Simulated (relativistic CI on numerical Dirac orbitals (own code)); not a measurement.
**Energy levels of Pa⁴²⁺**

Computed by Dirac-Coulomb-Breit CI, orbitals from a KLI potential per configuration, model QED, unscaled Slater integrals (own radial code, finite nucleus).

CI space (outside the closed core [Ar] 3d10): 4s2 4p6 4d10 4f3, 4s2 4p6 4d9 4f4, 4s2 4p6 4d10 4f2 5s, 4s2 4p5 4d10 4f4, 4s2 4p6 4d10 4f2 5p, 4s2 4p6 4d10 4f 5s2, 4s 4p6 4d10 4f4, 4s2 4p6 4d10 4f 5s 5p, 4s2 4p6 4d10 4f2 5d, 4s2 4p6 4d9 4f3 5s, 4s2 4p6 4d9 4f2 5s2, 4s2 4p6 4d10 4f2 6s, 4s 4p6 4d10 4f2 5s2. Levels of other configurations are missing.

```
No.     Configuration  Term     J  E (cm⁻¹)   %  Lifetime (s)        jj configuration (%)
 41  4s2 4p6 4d10 4f3   2F°   7/2    512407  71      1.14e-05                4f7/2^3 (79)
 42   4s2 4p6 4d9 4f4    4H   9/2   2331288  21      6.75e-10        4d5/2^5 4f5/2^4 (88)
 43   4s2 4p6 4d9 4f4    6H   7/2   2341810  23      5.52e-10        4d5/2^5 4f5/2^4 (82)
 44   4s2 4p6 4d9 4f4    6H   5/2   2362876  32      7.28e-10        4d5/2^5 4f5/2^4 (78)
 45   4s2 4p6 4d9 4f4    4I  11/2   2364356  20      8.71e-10        4d5/2^5 4f5/2^4 (79)
 46   4s2 4p6 4d9 4f4    6G   3/2   2372217  56      1.35e-09        4d5/2^5 4f5/2^4 (77)
 47   4s2 4p6 4d9 4f4    4P   1/2   2385530  35      5.17e-10        4d5/2^5 4f5/2^4 (89)
 48   4s2 4p6 4d9 4f4    4D   3/2   2392830  21      1.30e-09        4d5/2^5 4f5/2^4 (83)
 49   4s2 4p6 4d9 4f4    4K  13/2   2399382  19      2.10e-09        4d5/2^5 4f5/2^4 (75)
 50   4s2 4p6 4d9 4f4    4D   5/2   2403101  18      5.84e-10        4d5/2^5 4f5/2^4 (85)
 51   4s2 4p6 4d9 4f4    6H  11/2   2410180  26      5.03e-10  4d5/2^5 4f5/2^3 4f7/2 (78)
 52   4s2 4p6 4d9 4f4    4G   9/2   2416575  14      6.06e-10        4d5/2^5 4f5/2^4 (58)
 53   4s2 4p6 4d9 4f4    6H   9/2   2429608  34      4.12e-10  4d5/2^5 4f5/2^3 4f7/2 (71)
 54   4s2 4p6 4d9 4f4    6I  13/2   2430385  32      1.06e-09  4d5/2^5 4f5/2^3 4f7/2 (67)
 55   4s2 4p6 4d9 4f4    6F   7/2   2438053  21      5.16e-10  4d5/2^5 4f5/2^3 4f7/2 (70)
 56   4s2 4p6 4d9 4f4    6P   3/2   2439798  35      1.06e-09  4d5/2^5 4f5/2^3 4f7/2 (88)
 57   4s2 4p6 4d9 4f4    4I   9/2   2441537  19      4.65e-10  4d5/2^5 4f5/2^3 4f7/2 (79)
 58   4s2 4p6 4d9 4f4    6F   5/2   2443222  33      5.36e-10  4d5/2^5 4f5/2^3 4f7/2 (87)
 59   4s2 4p6 4d9 4f4    6K  15/2   2448871  26      1.39e-09  4d5/2^5 4f5/2^3 4f7/2 (78)
 60   4s2 4p6 4d9 4f4    6G   7/2   2450822  25      1.03e-10  4d5/2^5 4f5/2^3 4f7/2 (74)
 61   4s2 4p6 4d9 4f4    6G   5/2   2454854  29      2.89e-10  4d5/2^5 4f5/2^3 4f7/2 (85)
 62   4s2 4p6 4d9 4f4    4F   7/2   2455167  16      4.30e-10        4d5/2^5 4f5/2^4 (48)
 63   4s2 4p6 4d9 4f4    6H  13/2   2459495  23      7.15e-10  4d5/2^5 4f5/2^3 4f7/2 (80)
 64   4s2 4p6 4d9 4f4    4K  11/2   2465095  37      4.47e-10  4d5/2^5 4f5/2^3 4f7/2 (90)
 65   4s2 4p6 4d9 4f4    4H   7/2   2467587  39      3.04e-10  4d5/2^5 4f5/2^3 4f7/2 (88)
 66   4s2 4p6 4d9 4f4    4L  17/2   2469116  23      5.54e-10  4d5/2^5 4f5/2^3 4f7/2 (80)
 67   4s2 4p6 4d9 4f4    4D   5/2   2475948  25      4.84e-10  4d5/2^5 4f5/2^3 4f7/2 (80)
 68   4s2 4p6 4d9 4f4    6F   1/2   2477308  32      1.25e-10  4d5/2^5 4f5/2^3 4f7/2 (90)
 69   4s2 4p6 4d9 4f4    4M  19/2   2477955  27      1.00e-08  4d5/2^5 4f5/2^3 4f7/2 (90)
 70   4s2 4p6 4d9 4f4    4G  11/2   2478023  22      4.53e-10  4d5/2^5 4f5/2^3 4f7/2 (81)
```

Energies count from the lowest computed level; ° marks odd parity; lifetimes are radiative, by E1, M1, E2, M2 decay to levels of this space only. Filled j subshells are mostly left out of the jj labels.

The mean weight of the leading LS term, summed over parents, in these 30 levels is 28 %, and that of the leading jj configuration (from the same eigenvectors) 79 %, so jj coupling describes them better and the LS labels are nominal.

At this charge energies of transitions that change n are usually good to better than 1 %, and those within a shell (Δn = 0) to a few per cent.

LS names give the leading component of a level, which can be under half, so a name can repeat, a term be missing and a line seem to break the LS rules.

The run behind this needed 1.4 s (wall time) on one thread (processor not recorded).
